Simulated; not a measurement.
`C[S][K]` → `[CH2]` (triplet) + `[SH][K]` at 600 K and 1 bar (formal loss of a carbene).

Computed with an electronic-structure code on PBE0-D4/def2-TZVP structures; ΔE is electronic, products minus reactants. CCSD(T)/CBS adds triple-zeta CCSD(T) − MP2 to the extrapolated MP2 energy (def2 sets, frozen cores). This one scheme is used for every species. Triplets are unrestricted, without spin–orbit coupling. For K outer-core shells are correlated without core-valence functions, which leaves a few kJ/mol of doubt a bond. Scalar relativity is left out up to krypton.

| species | CCSD(T)/CBS energy (Eh) | H − E (kJ/mol) | S (J/(mol·K)) |
| --- | --- | --- | --- |
| `C[S][K]` | -1037.10009 | 137.8 | 381.1 |
| `[CH2]` (triplet) | -39.09499 | 66.5 | 220.8 |
| `[SH][K]` | -997.85519 | 46.4 | 301.8 |

H − E and S are ideal-gas, rigid-rotor, harmonic terms from PBE0-D4/def2-TZVP, with the whole ground term of open shells counted as degenerate. 1 Eh = 2625.50 kJ/mol, R = 8.31446 J/(mol·K).

**Question.** By hand: ΔE, ΔH, ΔS and ΔG.

**Answer.** ΔE = (-39.09499) + (-997.85519) − (-1037.10009) = 0.14991 Eh = 393.6 kJ/mol. Δ(H − E) = 66.5 + 46.4 − 137.8 = -24.9, so ΔH = 368.7 kJ/mol. ΔS = 220.8 + 301.8 − 381.1 = 141.5 J/(mol·K). ΔG = 368.7 − 600 × (141.5)/1000 = 283.8 kJ/mol.

**Question.** By hand: the equilibrium constant, and the temperature at which ΔG would vanish if ΔH and ΔS stayed fixed.

**Answer.** log₁₀ K = −ΔG/(RT ln 10) = -24.7. ΔG = 0 at ΔH/ΔS = 2606 K, far beyond where these terms or the molecules hold.

The number of gas molecules changes by +1, which sets the sign of ΔS. A doubt of 5 kJ/mol in ΔE shifts log₁₀ K by 0.4 here. Modes under 60 cm⁻¹, often nearly free rotors, make the harmonic entropy too high. A triplet takes part, so the spin changes. These are equilibria of isolated gas molecules and say nothing of rates. Largest T1 diagnostic: 0.011 (customary marks: 0.02 for closed shells, 0.045 for open ones).

Wall-clock times of runs on species here (3 to 6 atoms): PBE0-D4/def2-TZVP relaxation (3 runs), 2.4 to 29 s each; PBE0-D4/def2-TZVP vibrational analysis (3 runs), 1.9 to 90 s each. They ran on 2 threads of AMD EPYC 7R13 (where recorded). Some hosts were shared, so the times are rough. The program was a development build.
